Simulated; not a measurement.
Computed order of ionisation of cobalt. At each step one electron was removed from each of the four highest sub-shells of the ion before, moves of one valence electron (up to charge 6) and the configuration listed by NIST were tried, and the lowest configuration was kept. Code: a radial shooting solver on a logarithmic mesh with Libxc functionals. Model: non-relativistic Kohn-Sham, PBE, spin-polarised, spherical densities, point nucleus. Open shells are filled with parallel spins first.

species  lowest configuration found                 NIST configuration  margin to the next tried (eV)  IE (eV)  NIST IE (eV)       kind
Co                     [Ar] 3d8 4s1  [Ar] 3d7 4s2 lies 0.652 eV higher                          0.652    7.872         7.881       exp.
Co+                        [Ar] 3d8                               same                          0.987   18.101        17.084       exp.
Co2+                       [Ar] 3d7                               same                          5.670   33.846          33.5  semi-emp.
Co3+                       [Ar] 3d6                               same                         11.580   52.303          51.3  semi-emp.
Co4+                       [Ar] 3d5                               same                         25.654   80.030          79.5  semi-emp.
Co5+                       [Ar] 3d4                               same                         34.941   104.10         102.0  semi-emp.
Co6+                       [Ar] 3d3                               same                         45.029   130.01         128.9  semi-emp.
Co7+                       [Ar] 3d2                               same                         54.335   157.60           158  semi-emp.
Co8+                       [Ar] 3d1                               same                         55.497   186.75         186.1       exp.
Co9+                           [Ar]                               same                         56.653   275.17         275.4  semi-emp.
Co10+                  [Ne] 3s2 3p5                               same                         36.275   304.96         305.3  semi-emp.
Co11+                  [Ne] 3s2 3p4                               same                         36.180   334.87         336.1  semi-emp.
Co12+                  [Ne] 3s2 3p3                               same                         35.974   375.60           379  semi-emp.
Co13+                  [Ne] 3s2 3p2                               same                         24.538   408.19           410  semi-emp.

Reference values: NIST Atomic Spectra Database (exp. = measured, semi-emp. = semi-empirical, theory = theoretical value adopted there). Open shells are spherical and high-spin; term and fine-structure splittings are not resolved.

Cost: 15 timed runs behind this needed 0.06 to 0.12 s of wall time each (median 0.08 s), on one thread (processor not recorded).
